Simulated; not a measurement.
Results of a calculation; reference values are marked as such.
All-electron atom: the protactinium ion Pa31+ in [Kr] 4d10 4f13 5f1 (not the ground configuration).

Level of theory: scalar-relativistic Kohn-Sham, PBE, spin-polarised, spherical densities, finite nucleus; open shells are filled with parallel spins first (spin-orbit coupling, left out, can overturn this in heavy ions); Fermi nuclear charge, rms radius 5.6995 fm (a radial shooting solver on a logarithmic mesh with Libxc functionals).

Energy parts (eV):
| part | energy |
|---|---|
| total | -727344.27 |
| kinetic | 852199.31 |
| electron-nucleus | -1780815.53 |
| Hartree | 212871.54 |
| exchange-correlation | -11599.59 |

Orbitals (lengths in bohr, moments of r in powers of bohr):
orbital  occ.  eigenvalue (eV)       <r^4>      <r^2>
1s up       1        -113845.7   2.077e-07  0.0002701
1s down     1        -113845.7   2.077e-07  0.0002701
2s up       1        -21961.90  0.00002855   0.004038
2s down     1        -21961.84  0.00002855   0.004038
2p up       3        -18483.12  0.00002567   0.003587
2p down     3        -18483.07  0.00002567   0.003587
3s up       1        -6202.795    0.001002    0.02579
3s down     1        -6201.210    0.001002    0.02578
3p up       3        -5232.615    0.001182    0.02750
3p down     3        -5230.952    0.001181    0.02749
3d up       5        -4376.893   0.0009074    0.02284
3d down     5        -4375.604   0.0009065    0.02283
4s up       1        -2216.665     0.01941     0.1169
4s down     1        -2214.572     0.01941     0.1170
4p up       3        -1894.099     0.02605     0.1344
4p down     3        -1892.081     0.02603     0.1344
4d up       5        -1565.969     0.03104     0.1435
4d down     5        -1563.891     0.03100     0.1435
4f up       7        -1220.325     0.03084     0.1355
4f down     6        -1217.906     0.03080     0.1355
5f up       1        -687.2322      0.5779     0.6381
5f down     0        -683.3764      0.5712     0.6344

The highest occupied level is 5f up at -687.23 eV. Summed over all electrons, <r^2> = 5.350 bohr^2, which gives a Langevin (diamagnetic) susceptibility term of -4.24 x 10^-6 cm^3/mol. Spin moment in Bohr magnetons: 2.

The run behind this took 0.18 s of wall time on one thread (processor not recorded).
